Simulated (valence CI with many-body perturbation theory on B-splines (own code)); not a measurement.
## E1 line list for Bk XCII

Calculated by relativistic CI+MBPT: four valence electrons over a frozen Dirac-Fock core [He], a basis of 11 s, 11 p, 9 d, 7 f, 5 g, 2 h, 1 i functions for each j, with the one-electron correlation potential Σ1 (screened to all orders), the two-electron term Σ2, the three-electron term Σ3, Breit, model QED; selected single and double excitations, second order for the rest (own B-spline code, finite nucleus).

The last digits are not significant, and no measured levels were compared; by estimate large intervals hold to a few tenths of a per cent, small ones and those within an open d or f shell to about a per cent. Among the levels kept, up to 280 cm⁻¹ of a level comes from second order outside the variational space, and about a tenth of that is noise between levels of different J, which matters for small intervals.

Lines 151 to 174 of 174 in falling wavelength, among levels below 27675 eV, chosen from the strongest by gf and those to the six lowest levels. Wavelengths and rates use the calculated energies. Electric multipoles are in the length gauge, E1 and E2 with the static RPA response of the core. Weak lines are less certain than strong ones. Lines between different terms over intervals too small for the method are left out, as are lines whose strength nearly cancels. The highest levels of a list are the least certain.

Levels are named by their leading jj configuration (3d3/2^4 stands for four electrons in 3d with j = 3/2), which in mixed levels can hold well under half, so a name can repeat and another be missing. Letters in brackets count levels of one name in rising energy.

```
λ vac (nm)                           Upper                   Lower   A (s⁻¹)  S (a.u.) with core polarisation  S without
   0.05887       (2p1/2^2 2p3/2 3p1/2) J=1  (2s 2p1/2^2 2p3/2) J=2  2.28e+15                         6.88e-04   6.88e-04
   0.05885  (2s 2p1/2 2p3/2 3p1/2) J=1 [b]  (2s^2 2p1/2 2p3/2) J=1  1.07e+15                         3.22e-04   3.22e-04
   0.05885      (2s 2p1/2 2p3/2 3p1/2) J=0  (2s^2 2p1/2 2p3/2) J=1  1.76e+15                         1.77e-04   1.77e-04
   0.05885  (2s 2p1/2 2p3/2 3p1/2) J=2 [c]  (2s^2 2p1/2 2p3/2) J=1  3.10e+14                         1.56e-04   1.56e-04
   0.05866  (2s 2p1/2 2p3/2 3p1/2) J=1 [c]  (2s^2 2p1/2 2p3/2) J=2  9.96e+14                         2.97e-04   2.97e-04
   0.05861  (2s 2p1/2 2p3/2 3p1/2) J=1 [c]  (2s^2 2p1/2 2p3/2) J=1  1.91e+14                         5.69e-05   5.69e-05
   0.05762          (2s^2 2p3/2 3p3/2) J=1  (2s 2p1/2^2 2p3/2) J=1  1.00e+13                         2.84e-06   2.84e-06
   0.05750          (2s^2 2p3/2 3p3/2) J=2  (2s 2p1/2^2 2p3/2) J=1  6.52e+12                         3.06e-06   3.06e-06
   0.05728          (2s^2 2p3/2 3p3/2) J=3  (2s 2p1/2^2 2p3/2) J=2  1.16e+13                         7.56e-06   7.55e-06
   0.05716          (2s^2 2p3/2 3p3/2) J=2  (2s 2p1/2^2 2p3/2) J=2  6.07e+12                         2.80e-06   2.80e-06
   0.05619             (2s^2 2p1/2 4s) J=1  (2s^2 2p1/2 2p3/2) J=2  2.89e+14                         7.58e-05   7.57e-05
   0.05616             (2s^2 2p1/2 4s) J=0  (2s^2 2p1/2 2p3/2) J=1  3.81e+14                         3.33e-05   3.33e-05
   0.05615             (2s^2 2p1/2 4s) J=1  (2s^2 2p1/2 2p3/2) J=1  6.69e+13                         1.75e-05   1.75e-05
   0.05594          (2s^2 2p1/2 3d3/2) J=1      (2s^2 2p1/2^2) J=0  6.61e+15                         1.71e-03   1.71e-03
   0.05575          (2s^2 2p3/2 3d3/2) J=2  (2s^2 2p1/2 2p3/2) J=2  2.53e+15                         1.08e-03   1.08e-03
   0.05572          (2s^2 2p3/2 3d3/2) J=3  (2s^2 2p1/2 2p3/2) J=2  4.86e+15                         2.91e-03   2.91e-03
   0.05571          (2s^2 2p3/2 3d3/2) J=2  (2s^2 2p1/2 2p3/2) J=1  2.48e+15                         1.06e-03   1.06e-03
   0.05571          (2s^2 2p3/2 3d3/2) J=1  (2s^2 2p1/2 2p3/2) J=2  8.36e+14                         2.14e-04   2.14e-04
   0.05567          (2s^2 2p3/2 3d3/2) J=1  (2s^2 2p1/2 2p3/2) J=1  4.17e+15                         1.06e-03   1.06e-03
   0.05564          (2s^2 2p3/2 3d3/2) J=0  (2s^2 2p1/2 2p3/2) J=1  4.98e+15                         4.24e-04   4.24e-04
   0.05525      (2s 2p1/2 2p3/2 3p3/2) J=3  (2s^2 2p1/2 2p3/2) J=2  6.19e+13                         3.60e-05   3.60e-05
   0.05517      (2s 2p1/2 2p3/2 3p3/2) J=1  (2s^2 2p1/2 2p3/2) J=1  7.84e+14                         1.95e-04   1.95e-04
   0.05507          (2s 2p1/2^2 3p3/2) J=1      (2s^2 2p1/2^2) J=0  1.23e+15                         3.05e-04   3.05e-04
   0.04545             (2s^2 2p1/2 4s) J=1      (2s^2 2p1/2^2) J=0  6.87e+13                         9.55e-06   9.52e-06
```

The run behind this took 3.6 min (wall time) on one thread of Arm Neoverse V1. The host was shared with other jobs.
